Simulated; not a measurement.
K III, 17 electrons, occupied as [Ne] 3s1 3p5 4s1 (not the ground configuration).

All-electron calculation, scalar-relativistic Kohn-Sham, BP86, spin-unpolarised, spherical densities, finite nucleus; Fermi nuclear charge, rms radius 3.4349 fm. Program: a radial shooting solver on a logarithmic mesh with Libxc functionals.

Energy parts (hartree):
part                       energy
total                  -599.37825
kinetic                 603.03518
electron-nucleus      -1407.83447
Hartree                 237.98813
exchange-correlation    -32.56709

Orbitals (lengths in bohr, moments of r in powers of bohr; <r^-3> diverges for s and p1/2; r(max) is where P^2 peaks):
| orbital | occ. | eigenvalue (hartree) | <r^2> | r(max) | <1/r> | <r^-3> |
|---|---|---|---|---|---|---|
| 1s | 2 | -130.7958 | 0.008832 | 0.05300 | 18.72 | - |
| 2s | 2 | -14.24365 | 0.1776 | 0.3179 | 3.803 | - |
| 2p | 6 | -11.55429 | 0.1517 | 0.2624 | 3.706 | 155.4 |
| 3s | 1 | -2.34710 | 1.664 | 1.050 | 1.160 | - |
| 3p | 5 | -1.70182 | 1.980 | 1.105 | 1.047 | 17.58 |
| 4s | 1 | -0.61808 | 11.36 | 2.903 | 0.4182 | - |

The highest occupied level is 4s at -16.819 eV. The electron density at the nucleus is 5201 e/bohr^3 (large components only). Summed over all electrons, <r^2> = 24.21 bohr^2, which gives a Langevin (diamagnetic) susceptibility term of -19.2 x 10^-6 cm^3/mol.

Cost: the calculation behind this needed 0.07 s on one thread of Arm Neoverse V2. The host was shared with other jobs.
